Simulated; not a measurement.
Input:

Input:
```yaml
crystal:
  periodic: [false, false, false]
  atoms:
    - {symbol: Ga, position_ang: [-0.00000000, -0.00000000, -1.80751925]}
    - {symbol: O, position_ang: [0.00000000, 0.00000000, 0.00000000]}
    - {symbol: Ga, position_ang: [0.00000000, 0.00000000, 1.80751925]}
basis:
  gaussian:
    orbitals: aug-cc-pVDZ
total_charge: 1
magnetization: {spin_polarized: true, initial_magnetization: 1}
correlation: {method: ccsd_t, electrons: outside_noble_gas}
```

Q: Predict the final energy.

A: -3921.41376 Eh (CCSD(T)/aug-cc-pVDZ). The basis has 95 functions.
